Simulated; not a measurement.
Someone proposes this structure and relaxes it. SiCl2(OH)2, start shape: trigonal monopyramidal, O at the apex.

```xyz
7

Si    -0.1450     0.0000    -0.7164
O     -0.1450     0.0000     1.1466
H     -1.0241     0.0000     1.5565
O      1.7180     0.0000    -0.7164
H      2.1280     0.0000     0.1627
Cl    -1.2659     1.9416    -0.7164
Cl    -1.2659    -1.9416    -0.7164
```
Charge 0, spin multiplicity 1.

Level of theory: B3LYP (VWN5)-D3(BJ)/def2-TZVP, restricted as run.

After 11 energy evaluations the energy has fallen by 79.5 kcal/mol and the intended bonds are there, in a shape that is tetrahedral. The end point (Cs): first-order saddle, 151i cm⁻¹. The lowest imaginary mode moves mainly H5, H3. The symmetry of the start probably held the run here.
Displaced along the imaginary mode, the structure relaxes by a further 0.30 kcal/mol and now the bonds are those of the previous point, in a shape that is tetrahedral (now against before: another conformation, Cl–Si–O–H torsions 46/68/73/174° against 60/121°). The end point (C1): minimum.

Final distances Si1–O2 1.626 Å, Si1–O4 1.619 Å, Si1–Cl6 2.037 Å, Si1–Cl7 2.056 Å; angles at Si1 107, 108, 109, 109, 112, 112°.

Bonds are judged by distance (1.2 times the sum of covalent radii, 1.32 for bridging hydrogen, 1.5 where pieces are held stiffly; atoms across a flat four-ring of two O, N, S or halogen bridges, and doubly bridged s-block atoms, are not joined).
